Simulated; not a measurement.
Results of a calculation; reference values are marked as such.
Md II, configuration [Rn] 5f13 7s1. Level of theory: Dirac Kohn-Sham, PBE, spin-unpolarised, spherical densities, finite nucleus; open shells are shared between the two j in proportion to 2j + 1; Fermi nuclear charge, rms radius 5.89 fm (estimated from 0.836 A^(1/3) + 0.57 fm) (a radial shooting solver on a logarithmic mesh with Libxc functionals).

Normalised radial functions P(r) = r R(r) (large component), r in bohr:

| r | 6s1/2 | 6p1/2 |
|---|---|---|
| 0.0009338 | 0.0889 | 0.0181 |
| 0.001509 | 0.1139 | 0.0272 |
| 0.002439 | 0.1379 | 0.0416 |
| 0.00391 | 0.1505 | 0.0641 |
| 0.006319 | 0.1333 | 0.0993 |
| 0.01021 | 0.0601 | 0.1472 |
| 0.01637 | -0.0752 | 0.1906 |
| 0.02646 | -0.2080 | 0.1757 |
| 0.04241 | -0.1508 | 0.0214 |
| 0.06854 | 0.1775 | -0.2269 |
| 0.1108 | 0.2503 | -0.1665 |
| 0.1776 | -0.3107 | 0.3044 |
| 0.287 | -0.1302 | 0.1038 |
| 0.4638 | 0.6063 | -0.5413 |
| 0.7436 | -0.4034 | 0.2522 |
| 1.202 | -1.0739 | 1.0122 |
| 1.927 | -0.4442 | 0.5710 |
| 3.113 | -0.0483 | 0.1036 |
| 5.032 | -0.0009 | 0.0046 |
| 8.067 | 0.0000 | 0.0000 |

6s1/2: eigenvalue -68.242 eV, 5 radial nodes at r = 0.0129, 0.0543, 0.140, 0.306, 0.651 bohr, <r> = 1.23 bohr, 90 % of the charge inside 1.76 bohr. 6p1/2: eigenvalue -44.376 eV, 4 radial nodes at r = 0.0443, 0.132, 0.305, 0.675 bohr, <r> = 1.37 bohr, 90 % of the charge inside 1.99 bohr.

The calculation behind this took 0.19 s on one thread (processor not recorded).
